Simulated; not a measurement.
Values are calculated unless marked as measured or tabulated.
All-electron atom: Xe2+ in [Kr] 4d10 5s2 5p4 (the NIST ground configuration).

Level of theory: scalar-relativistic Kohn-Sham, LDA (Slater exchange, Perdew-Zunger correlation), spin-polarised, spherical densities, point nucleus; open shells are filled with parallel spins first (spin-orbit coupling, left out, can overturn this in heavy ions) (a radial shooting solver on a logarithmic mesh with Libxc functionals).

Energy parts (Ry):
total: -14880.22595
kinetic: 15644.87106
electron-nucleus: -35947.62065
Hartree: 5782.38519
exchange-correlation: -359.86156

Orbitals (lengths in bohr, moments of r in powers of bohr; r(90%) holds 90 % of the orbital's charge):
orbital  occ.  eigenvalue (Ry)  r(90%)      <r^4>
1s up       1        -2525.237  0.0480  2.441e-06
1s down     1        -2525.230  0.0480  2.441e-06
2s up       1        -394.4191   0.177  0.0004132
2s down     1        -394.4151   0.177  0.0004132
2p up       3        -354.2654   0.163  0.0002990
2p down     3        -354.2596   0.163  0.0002990
3s up       1        -81.89877   0.451    0.01758
3s down     1        -81.89247   0.451    0.01758
3p up       3        -68.92910   0.457    0.01841
3p down     3        -68.92223   0.457    0.01841
3d up       5        -49.64155   0.441    0.01587
3d down     5        -49.63507   0.441    0.01587
4s up       1        -16.05252    1.03     0.4954
4s down     1        -16.03908    1.03     0.4943
4p up       3        -11.93806    1.12     0.6754
4p down     3        -11.92325    1.12     0.6721
4d up       5         -5.93975    1.33      1.358
4d down     5         -5.91795    1.33      1.335
5s up       1         -2.95049    2.57      18.71
5s down     1         -2.85712    2.57      18.85
5p up       3         -2.01399    3.03      36.06
5p down     1         -1.92025    3.06      37.63

The highest occupied level is 5p down at -26.126 eV. Summed over all electrons, <r^2> = 42.75 bohr^2, which gives a Langevin (diamagnetic) susceptibility term of -33.9 x 10^-6 cm^3/mol. Spin moment in Bohr magnetons: 2. For comparison, the ionisation energy in NIST's Atomic Spectra Database is 31.05 eV (semi-empirical). In exact Kohn-Sham theory the highest level is minus the ionisation energy, but local and semilocal functionals leave it too shallow, through self-interaction and a potential that decays too fast; potentials with the right tail come closer. The density falls to 0.001 e/bohr^3 at r = 3.86 bohr.

The calculation behind this took 0.2 s of wall time on one thread (processor not recorded).
